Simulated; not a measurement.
cis-[Mn(NCS)2(H2O)4]+ (C2H8MnN2O4S2⁺). Charge 1, multiplicity 3. Geometry PBE-D4/def2-SVP, basis def2-TZVP.

Cartesian coordinates in Å:
```
Mn -0.1796 -0.1016 -0.2641
N -0.1839 1.4950 0.6596
C 0.3784 2.2968 1.3896
S 1.0417 3.3811 2.3356
O -0.3861 -1.8091 -1.4528
H 0.2563 -2.4744 -1.1250
H -0.1505 -1.6641 -2.3933
N 1.1411 -0.9753 0.6868
C 1.7741 -1.0953 1.7250
S 2.6394 -1.3082 3.0349
O -1.6730 0.6635 -1.5125
H -1.8717 1.5763 -1.2129
H -2.5235 0.1803 -1.4518
O 1.2138 0.5301 -1.5723
H 2.0764 0.2360 -1.2032
H 1.2776 1.5074 -1.6306
O -1.6476 -0.7778 0.9349
H -1.7847 -0.0793 1.6130
H -1.3981 -1.5817 1.4391
```

| run | HOMO (eV) | LUMO (eV) |
| --- | --- | --- |
| A | -8.14 | -7.73 |
| B | -8.54 | -7.58 |
| C | -8.76 | -7.71 |
| D | -9.91 | -6.57 |
| E | -11.01 | -5.40 |

Single mean-field runs in def2-TZVP are fitted with def2-universal-jkfit. At PBE0-D4/def2-TZVP a quintet of charge 1 lies 1.25 eV below the triplet, each at its own geometry. That quintet is doubtful there (⟨S²⟩ 6.31, where a pure state has 6.00).

HOMO and LUMO are taken over both spins.

Question: The runs used B97M-V, BHLYP, PBE, PBE0, r2SCAN. Estimate which is which.

Answer: A PBE (0 % exact exchange); B r2SCAN (0 % exact exchange); C B97M-V (0 % exact exchange); D PBE0 (25 % exact exchange); E BHLYP (50 % exact exchange). Exact exchange lowers occupied and raises empty levels; among semilocal functionals meta-GGAs tend to open the gap a little, and such runs are hard to tell apart. The gap grows from 0.41 eV (PBE) to 5.61 eV (BHLYP). At r2SCAN-D4/def2-TZVP, PBE0-D4/def2-TZVP, BHLYP-D4/def2-TZVP the charge 1 triplet is spin-contaminated (final ⟨S²⟩ up to 2.16, 2.00 for a pure state).

Wall-clock times with 19 atoms in the input: PBE0-D4/def2-TZVP single point, 7 s; PBE-D4/def2-TZVP single point, 7.5 s; r2SCAN-D4/def2-TZVP single point, 8.5 s; BHLYP-D4/def2-TZVP single point, 11 s; B97M-V/def2-TZVP single point, 16 s. They ran on one NVIDIA H100 GPU, with 2 threads of AMD EPYC 7R13. Each time covers all that its run computed. The hosts and some GPUs were shared, and the program was a development build.
